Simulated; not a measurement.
Values are calculated unless marked as measured or tabulated.
Species: At11+. Configuration: [Xe] 4f14 5d6 (the NIST ground configuration). Level of theory: non-relativistic Kohn-Sham, LB94 model potential, spin-polarised, spherical densities, point nucleus; open shells are filled with parallel spins first (spin-orbit coupling, left out, can overturn this in heavy ions); relativity is left out, which matters for an element this heavy (a radial shooting solver on a logarithmic mesh with Libxc functionals).

Radial electron density D(r) = 4 pi r^2 rho(r):

r (bohr)  D(r) (e/bohr)  spin D(r)
0.002865          28.04  -0.000181
0.003309          34.68  -0.000224
0.003821          42.42  -0.000274
0.004413          51.19  -0.000331
0.005097          60.85  -0.000394
0.005886          71.08  -0.000460
0.006798          81.40  -0.000526
0.007851          91.17  -0.000584
0.008995          99.17  -0.000621
0.01039           105.6  -0.000621
0.012             109.3  -0.000536
0.01385           110.0  -0.000272
0.016             108.0   0.000364
0.01848           104.7    0.00177
0.02134           101.9    0.00473
0.02465           102.0     0.0107
0.02846           107.0     0.0222
0.03287           117.3     0.0435
0.03796           131.4     0.0805
0.04384           145.4      0.141
0.05063           154.3      0.233
0.05801           155.0      0.352
0.067             147.7      0.504
0.07737           137.0      0.659
0.08936           130.4      0.768
0.1032            132.9      0.770
0.1192            141.9      0.623
0.1376            148.1      0.351
0.159             141.7     0.0826
0.1836            122.3     0.0227
0.212             100.7      0.329
0.2448            90.58      0.942
0.2828            95.05       1.52
0.3266            103.2       1.63
0.3741            101.1       1.14
0.4321            84.16      0.339
0.499             59.80    -0.0251
0.5763            39.89      0.672
0.6656            29.77       2.37
0.7686            26.22       4.26
0.8877            23.28       5.36
1.025             18.04       5.15
1.184             11.48       3.88
1.367             5.859       2.30
1.579             2.348       1.05
1.824            0.7206      0.361
2.089            0.1795     0.0981
2.413           0.02960     0.0174
2.787          0.003306    0.00204
3.218         0.0002348   0.000149

D(r) has 4 maxima, at r = 0.0133, 0.0549, 0.139, 0.343 bohr, and minima at 0.0229, 0.0923, 0.249 bohr, inside which lie 1.93, 11.42, 30.72 electrons.

Run time: the calculation behind this took 0.38 s of wall time on one thread (processor not recorded).
